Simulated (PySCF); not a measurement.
**Mayer bond orders and bond lengths**

C6H13N.
Atom-mapped SMILES: `[CH3:1][CH2:2][C@H:3]([CH3:4])[N:5]1[CH2:6][CH2:7]1` (hydrogens: H8, H9, H10 on C1; H11, H12 on C2; H13 on C3; H14, H15, H16 on C4; H17, H18 on C6; H19, H20 on C7)

Structure used (GFN2-xTB), in Å, numbered top down from 1:
```xyz
20
C6H13N angstrom
C     -2.350   -0.897    0.234
C     -0.976   -0.880   -0.424
C     -0.069    0.243    0.091
C     -0.586    1.627   -0.291
N      1.240    0.070   -0.507
C      2.160   -0.853    0.101
C      2.382    0.607    0.181
H     -2.908   -1.773   -0.090
H     -2.256   -0.935    1.318
H     -2.924   -0.013   -0.032
H     -0.476   -1.833   -0.236
H     -1.081   -0.771   -1.505
H     -0.012    0.174    1.195
H      0.135    2.386    0.002
H     -0.725    1.683   -1.368
H     -1.529    1.836    0.205
H      2.745   -1.450   -0.585
H      1.861   -1.370    1.009
H      2.235    1.088    1.144
H      3.129    1.074   -0.445
```

Bond orders from the PBE0/pcSseg-1 density (PySCF). Isolated species at its GFN2-xTB geometry (one conformer only).

(1) How far do the computed orders between heavy atoms stray from the drawn ones?

(2) Set the Mayer orders of the bonds between heavy atoms beside their lengths.

Results:

(1) The largest departure is 0.077, at C3–N5 (drawn single, 0.923).

(2) 
| bond | drawn as | length (Å) | Mayer order |
| --- | --- | --- | --- |
| C1–C2 | single | 1.523 | 1.057 |
| C2–C3 | single | 1.532 | 1.004 |
| C3–C4 | single | 1.526 | 1.025 |
| C3–N5 | single | 1.450 | 0.923 |
| N5–C6 | single | 1.438 | 0.937 |
| C6–C7 | single | 1.479 | 1.029 |
| C7–N5 | single | 1.438 | 0.934 |

Bonds between the same two heavy elements. C–C: lowest C2–C3 (1.004, 1.532 Å), highest C1–C2 (1.057, 1.523 Å); in 1 of the 6 pairs the longer bond (by over 0.003 Å) has the higher order (by 0.02 or more). C–N: all 3 within 0.02 of one another (0.923 to 0.937).

Q: And the bonds to hydrogen?

A: C–H: 0.93 to 0.97 (13 bonds).

Q: Sum the orders of all bonds at each heavy atom with more than one neighbour and set the sums beside the valence in the SMILES.

A: C1 3.953 (drawn 4), C2 3.957 (drawn 4), C3 3.880 (drawn 4), C4 3.910 (drawn 4), N5 2.794 (drawn 3), C6 3.858 (drawn 4), C7 3.855 (drawn 4). Orders between atoms that aren't bonded are not in these sums.

The Mayer order sums products of elements of PS (density times overlap matrix) between the two atoms' basis functions, so it depends on the basis set.

The run behind these numbers computed NMR shieldings as well. Hardware: one thread of an Arm Neoverse V1, shared host. Cost: 33 s.
